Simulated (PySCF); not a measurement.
Orbital gap (eV) of eight silicon and germanium compounds: PBE beside CAM-B3LYP, computed with PySCF for isolated molecules in the bases named; differences from unrounded values. The eight are the first of their class met in an unordered collection, after screening for sound electronic states; none was chosen by its value. Each molecule has one DFT geometry for both levels.

```tsv
molecule	basis	CAM-B3LYP	PBE	difference
H₁₁NSi₄, SMILES [SiH3]N[SiH2][SiH2][SiH3]	def2-TZVP	8.92	4.59	-4.33
GeCl4, SMILES [Cl][Ge]([Cl])([Cl])[Cl]	def2-TZVP	9.84	4.99	-4.85
C2H8FNSi2, SMILES C=C[Si@H](N)[SiH2]F	def2-TZVP	9.00	4.36	-4.64
ClGe₂H₅, SMILES [Cl][GeH2][GeH3]	def2-TZVPD	9.49	5.30	-4.18
C2H4F2Si, SMILES F/C=C(/F)[SiH3]	def2-TZVP	9.58	4.82	-4.76
Ge(Cl)(Me)(OH)2 (CH5ClGeO2), SMILES [CH3][Ge]([OH])([OH])[Cl]	def2-TZVP	11.14	6.16	-4.98
C2H13NSi3, SMILES [SiH3][SiH2]N[SiH](C)C	def2-TZVP	9.30	4.86	-4.44
C₃H₇FSi, SMILES [SiH3][C@H]1C[C@@H]1F	def2-TZVP	11.14	6.61	-4.53
```

PBE lies below CAM-B3LYP in 8 and above it in 0 of the eight; the mean signed difference is -4.59 and the largest -4.98 eV.
